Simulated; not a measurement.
Consider the formal exchange of groups at the Si–C bond: `[SiH3][CH]1[AlH][SiH2]1` + `CC(O)(F)S` → `OC(F)([SiH3])S` + `C[CH]1[AlH][SiH2]1`.

Program: an electronic-structure code. Geometries: PBE0-D4/def2-TZVP. ΔE: electronic, gas phase. CCSD(T)/CBS is the MP2 limit (def2-TZVPP, def2-QZVPP) plus CCSD(T) − MP2 in def2-TZVPP, frozen cores. DFT in def2-TZVPP. B3LYP here is the variant with VWN-RPA as its local correlation; programs differ in this. One conformer a species, not always the lowest. Close contacts that the SMILES don't draw, and that count in the energies: H···Al 1.90 Å in `[SiH3][CH]1[AlH][SiH2]1`.

CCSD(T)/CBS gives +115.7 kJ/mol.

Q: Another level gave +114.5 kJ/mol. Which?
A. CCSD(T)/def2-TZVPP
B. B3LYP-D4/def2-TZVPP
C. r2SCAN-D4/def2-TZVPP
D. PBE-D4/def2-TZVPP

A: A. CCSD(T)/def2-TZVPP 114.5, PBE-D4 110.3, B3LYP-D4 100.0, r2SCAN-D4 121.4 kJ/mol.

Largest T1 diagnostic among the species: 0.014.

The D4 term adds +3.4 kJ/mol with B3LYP and +1.6 kJ/mol with PBE0; it sums over pairs of atoms, weighted by their polarisabilities, and B3LYP, whose exchange is more repulsive, gets the larger term. From PBE to PBE0 (25 % exact exchange), in def2-TZVPP and without D4, ΔE moves by +8.3 kJ/mol.

CCSD(T)/CBS has its own doubt, a few kJ/mol and more with outer-core shells, so smaller differences from it don't rank the levels.

Wall-clock times of runs on species here (10 to 11 atoms): PBE-D4/def2-TZVPP single point (4 runs), 1.9 to 5.5 s each; B3LYP-D4/def2-TZVPP single point (4 runs), 3.2 to 9.5 s each; MP2/def2-QZVPP single point (4 runs), 16 to 39 s each; CCSD(T)/def2-TZVPP single point (4 runs), 1.7 to 11 min each. They ran on 2 to 4 threads of Arm Neoverse V1 or Arm Neoverse V2. The hosts were shared, so the times are rough. The program was a development build.
